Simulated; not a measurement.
Values are calculated unless marked as measured or tabulated.
Effect of the nuclear size on neutral lawrencium, [Rn] 5f14 7s2 7p1. Code: a radial shooting solver on a logarithmic mesh with Libxc functionals. Model: Dirac Kohn-Sham, LDA (Slater exchange, Perdew-Wang correlation), spin-unpolarised, spherical densities, finite nucleus; open shells are shared between the two j in proportion to 2j + 1; Fermi nuclear charge, rms radius 5.95 fm. The rms radius is varied about that value; shifts are against it.

| rms radius (fm) | total energy shift (eV) | density at nucleus (e/bohr^3) | 1s1/2 shift (meV) | 2s1/2 shift (meV) | 6s1/2 shift (meV) | 6p1/2 shift (meV) | 7s1/2 shift (meV) | 7p1/2 shift (meV) | 7p3/2 shift (meV) |
|---|---|---|---|---|---|---|---|---|---|
| 4.8345 | -376 | 1.828e+07 | -140000 | -26700 | -96.3 | -2.69 | -7.12 | 1.43 | 1.48 |
| 5.667 | -96.4 | 1.624e+07 | -35900 | -6850 | -24.7 | -0.700 | -1.82 | 0.365 | 0.380 |
| 5.9465 | 0 | 1.567e+07 | 0.000 | 0.000 | 0.000 | 0.000 | 0.000 | 0.000 | 0.000 |
| 6.2557 | 108 | 1.509e+07 | 40200 | 7670 | 27.6 | 0.792 | 2.04 | -0.408 | -0.426 |
| 6.9396 | 352 | 1.396e+07 | 131000 | 25000 | 89.9 | 2.61 | 6.65 | -1.33 | -1.39 |

Slopes of the eigenvalues against <r^2> in GHz/fm^2, as finite differences over the two radii next to the reference (eigenvalue slopes, not the field-shift constants of lines): 1s1/2 2620000, 2s1/2 500000, 6s1/2 1800, 6p1/2 51.4, 7s1/2 133, 7p1/2 -26.6, 7p3/2 -27.8.

Run times: 5 timed runs behind this needed 0.23 to 0.25 s of wall time each (median 0.23 s), on one thread (processor not recorded).
